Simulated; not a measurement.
The numbers below are computed, except where a source is named.
Bk4+, configuration [Rn] 5f7.

Code: a radial shooting solver on a logarithmic mesh with Libxc functionals. Model: non-relativistic Kohn-Sham, PBE, spin-polarised, spherical densities, point nucleus; open shells are filled with parallel spins first (spin-orbit coupling, left out, can overturn this in heavy ions); relativity is left out, which matters for an element this heavy.

Energy parts (hartree):
total: -29101.4040
kinetic: 29095.9564
electron-nucleus: -68892.5305
Hartree: 11168.7975
exchange-correlation: -473.6275

Orbitals (lengths in bohr, moments of r in powers of bohr; r(90%) holds 90 % of the orbital's charge):
[
 {"orbital": "1s up", "occ.": "1", "eigenvalue (hartree)": "-4122.482", "r(90%)": "0.0277"},
 {"orbital": "1s down", "occ.": "1", "eigenvalue (hartree)": "-4122.482", "r(90%)": "0.0277"},
 {"orbital": "2s up", "occ.": "1", "eigenvalue (hartree)": "-724.0856", "r(90%)": "0.0996"},
 {"orbital": "2s down", "occ.": "1", "eigenvalue (hartree)": "-724.0819", "r(90%)": "0.0996"},
 {"orbital": "2p up", "occ.": "3", "eigenvalue (hartree)": "-701.8898", "r(90%)": "0.0884"},
 {"orbital": "2p down", "occ.": "3", "eigenvalue (hartree)": "-701.8878", "r(90%)": "0.0884"},
 {"orbital": "3s up", "occ.": "1", "eigenvalue (hartree)": "-186.8732", "r(90%)": "0.235"},
 {"orbital": "3s down", "occ.": "1", "eigenvalue (hartree)": "-186.8234", "r(90%)": "0.235"},
 {"orbital": "3p up", "occ.": "3", "eigenvalue (hartree)": "-175.8881", "r(90%)": "0.227"},
 {"orbital": "3p down", "occ.": "3", "eigenvalue (hartree)": "-175.8424", "r(90%)": "0.227"},
 {"orbital": "3d up", "occ.": "5", "eigenvalue (hartree)": "-155.3618", "r(90%)": "0.203"},
 {"orbital": "3d down", "occ.": "5", "eigenvalue (hartree)": "-155.3282", "r(90%)": "0.203"},
 {"orbital": "4s up", "occ.": "1", "eigenvalue (hartree)": "-49.62138", "r(90%)": "0.485"},
 {"orbital": "4s down", "occ.": "1", "eigenvalue (hartree)": "-49.60319", "r(90%)": "0.484"},
 {"orbital": "4p up", "occ.": "3", "eigenvalue (hartree)": "-44.45418", "r(90%)": "0.488"},
 {"orbital": "4p down", "occ.": "3", "eigenvalue (hartree)": "-44.43464", "r(90%)": "0.487"},
 {"orbital": "4d up", "occ.": "5", "eigenvalue (hartree)": "-34.79479", "r(90%)": "0.491"},
 {"orbital": "4d down", "occ.": "5", "eigenvalue (hartree)": "-34.77101", "r(90%)": "0.491"},
 {"orbital": "4f up", "occ.": "7", "eigenvalue (hartree)": "-21.33865", "r(90%)": "0.485"},
 {"orbital": "4f down", "occ.": "7", "eigenvalue (hartree)": "-21.30051", "r(90%)": "0.485"},
 {"orbital": "5s up", "occ.": "1", "eigenvalue (hartree)": "-12.17003", "r(90%)": "0.975"},
 {"orbital": "5s down", "occ.": "1", "eigenvalue (hartree)": "-12.00721", "r(90%)": "0.972"},
 {"orbital": "5p up", "occ.": "3", "eigenvalue (hartree)": "-10.09769", "r(90%)": "1.02"},
 {"orbital": "5p down", "occ.": "3", "eigenvalue (hartree)": "-9.92856", "r(90%)": "1.02"},
 {"orbital": "5d up", "occ.": "5", "eigenvalue (hartree)": "-6.43196", "r(90%)": "1.14"},
 {"orbital": "5d down", "occ.": "5", "eigenvalue (hartree)": "-6.25197", "r(90%)": "1.14"},
 {"orbital": "5f up", "occ.": "7", "eigenvalue (hartree)": "-2.12927", "r(90%)": "1.59"},
 {"orbital": "5f down", "occ.": "0", "eigenvalue (hartree)": "-1.95480", "r(90%)": "1.63"},
 {"orbital": "6s up", "occ.": "1", "eigenvalue (hartree)": "-2.90188", "r(90%)": "2.11"},
 {"orbital": "6s down", "occ.": "1", "eigenvalue (hartree)": "-2.79713", "r(90%)": "2.15"},
 {"orbital": "6p up", "occ.": "3", "eigenvalue (hartree)": "-2.28014", "r(90%)": "2.34"},
 {"orbital": "6p down", "occ.": "3", "eigenvalue (hartree)": "-2.19665", "r(90%)": "2.39"}
]

The highest occupied level is 5f up at -57.940 eV. The density falls to 0.001 e/bohr^3 at r = 3.33 bohr. Virial ratio -V/T = 2.00019. The spin density at the nucleus is -0.240 e/bohr^3 (1s 0.006, 2s -0.541, 3s -1.280, 4s 0.097, 5s -4.899, 6s 6.378).

The run behind this took 0.48 s (wall time) on one thread (processor not recorded).
